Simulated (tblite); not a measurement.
Parent: `[CH2:1]1[CH2:2][S:3][SiH2:4][O:5]1` with O5–C1–C2–S3 -43°, C1–C2–S3–Si4 31°, C2–S3–Si4–O5 -12°, S3–Si4–O5–C1 -10°, C2H6OSSi.

Structures optimised with GFN2-xTB, isolated species. One conformer each, not checked by frequencies here.

| coordinate of the parent | value |
| --- | --- |
| C1–C2 | 1.521 Å |
| C2–S3 | 1.826 Å |
| S3–Si4 | 2.148 Å |
| Si4–O5 | 1.627 Å |
| C1–O5 | 1.401 Å |
| C2–C1–O5 | 110.3° |
| C1–C2–S3 | 108.5° |
| C2–S3–Si4 | 90.5° |
| S3–Si4–O5 | 97.0° |
| C1–O5–Si4 | 118.3° |

**Question.** How does the shared frame change in `[CH3:1][C:2](=[O:3])[C@@H:4]1[CH2:5][O:6][SiH2:7][S:8]1` with C1–C2–C4–C5 -156°, C2–C4–C5–O6 -77°, C4–C5–O6–Si7 -12°, C5–O6–Si7–S8 -12°, O6–Si7–S8–C4 25°, C4H8O2SSi? Atoms pair as C1 = C5, C2 = C4, S3 = S8, Si4 = Si7, O5 = O6 (parent first).

**Answer.** 
| parent | relative | value in the relative | change |
| --- | --- | --- | --- |
| C1–C2 | C5–C4 | 1.528 Å | +0.007 |
| C2–S3 | C4–S8 | 1.832 Å | +0.006 |
| S3–Si4 | S8–Si7 | 2.163 Å | +0.015 |
| Si4–O5 | Si7–O6 | 1.619 Å | -0.008 |
| C1–O5 | C5–O6 | 1.397 Å | -0.004 |
| C2–C1–O5 | C4–C5–O6 | 112.3° | +2.0 |
| C1–C2–S3 | C5–C4–S8 | 109.0° | +0.5 |
| C2–S3–Si4 | C4–S8–Si7 | 88.8° | -1.7 |
| S3–Si4–O5 | S8–Si7–O6 | 96.2° | -0.8 |
| C1–O5–Si4 | C5–O6–Si7 | 120.1° | +1.8 |

Of the parent's bonds, S3–Si4 changes most (+0.015 Å). Bonds of the relative outside the shared frame: C1–C2 1.502, C2=O3 1.206, C2–C4 1.515 Å. Point group C1 → C1.

These are computed values.

Of two timed runs behind this (GFN2-xTB geometry optimisation; inputs of 11 to 16 atoms), the shorter took 0.35 s of wall time and the longer 1.1 s, on one thread of Arm Neoverse V1. The hosts were shared with other jobs, which can slow a run.
